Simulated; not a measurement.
S-phenylthianthrenium hydroxide (C18H14OS2), relaxed as a singlet with RKS PBE-D4/def2-SVP, starting from the GFN2-xTB geometry. Force threshold 0.03 eV/Å.

Start:

Cartesian coordinates in Å:
```
O -1.6320 2.3899 0.4418
H -1.3261 3.2881 0.5660
C -3.5365 -1.7636 -0.8510
C -2.3751 -2.0852 -0.1675
C -1.3758 -1.1412 -0.0055
C -1.5526 0.1302 -0.5233
S -0.2807 1.3881 -0.3334
C 1.0313 0.2822 -1.1736
C 0.7398 -0.6122 -2.1940
C 1.7447 -1.1768 -2.9619
C 3.0691 -0.8404 -2.7350
C 3.3830 0.0597 -1.7350
C 2.3626 0.6153 -0.9774
S 2.8230 1.7906 0.2770
C 1.7319 1.2391 1.5511
C 2.2361 1.0331 2.8297
C 1.3963 0.6112 3.8414
C 0.0502 0.3975 3.5828
C -0.4533 0.6069 2.3132
C 0.3878 1.0182 1.2925
C -2.7031 0.4564 -1.2168
C -3.6978 -0.4937 -1.3789
H -4.3130 -2.5046 -0.9722
H -2.2411 -3.0756 0.2415
H -0.4674 -1.4015 0.5175
H -0.2889 -0.8652 -2.4058
H 1.4899 -1.8704 -3.7497
H 3.8538 -1.2744 -3.3363
H 4.4049 0.3457 -1.5390
H 3.2850 1.2091 3.0103
H 1.7887 0.4548 4.8343
H -0.6136 0.0832 4.3737
H -1.5052 0.4919 2.1070
H -2.8170 1.4542 -1.6061
H -4.5988 -0.2406 -1.9174
```

```tsv
step	energy (eV)	largest force component (eV/Å)	SCF passes
1	-42553.2637	1.515	30
2	-42553.6230	0.610	22
3	-42553.6797	0.356	22
4	-42553.6928	0.115	23
5	-42553.6965	0.045	24
6	-42553.6971	0.028	24
```

Force components are those of the run's own axes.

End:

```xyz
35

O    -1.718    2.382    0.494
H    -1.257    3.240    0.599
C    -3.620   -1.785   -0.952
C    -2.456   -2.168   -0.266
C    -1.426   -1.241   -0.050
C    -1.587    0.073   -0.512
S    -0.275    1.302   -0.292
C     1.080    0.170   -1.164
C     0.782   -0.711   -2.219
C     1.798   -1.197   -3.058
C     3.130   -0.806   -2.853
C     3.446    0.069   -1.805
C     2.417    0.561   -0.980
S     2.855    1.746    0.288
C     1.763    1.233    1.590
C     2.272    1.094    2.898
C     1.422    0.736    3.951
C     0.055    0.513    3.707
C    -0.465    0.660    2.417
C     0.392    1.010    1.362
C    -2.752    0.479   -1.177
C    -3.764   -0.464   -1.407
H    -4.422   -2.518   -1.126
H    -2.343   -3.199    0.102
H    -0.503   -1.538    0.467
H    -0.258   -1.019   -2.404
H     1.543   -1.884   -3.880
H     3.930   -1.189   -3.505
H     4.488    0.371   -1.616
H     3.345    1.263    3.071
H     1.829    0.630    4.968
H    -0.618    0.242    4.534
H    -1.541    0.571    2.219
H    -2.862    1.532   -1.466
H    -4.679   -0.158   -1.936
```

By distances, no bond broke or formed. The bond that changes most is O1–S7, from 1.85 to 1.97 Å (atoms count from 1).

No frequencies were taken in this run, so the end may be a saddle point.

It took 33 s on 2 threads of AMD EPYC 7R13 on a shared host and a share (18 GiB) of an NVIDIA H100 80GB HBM3.
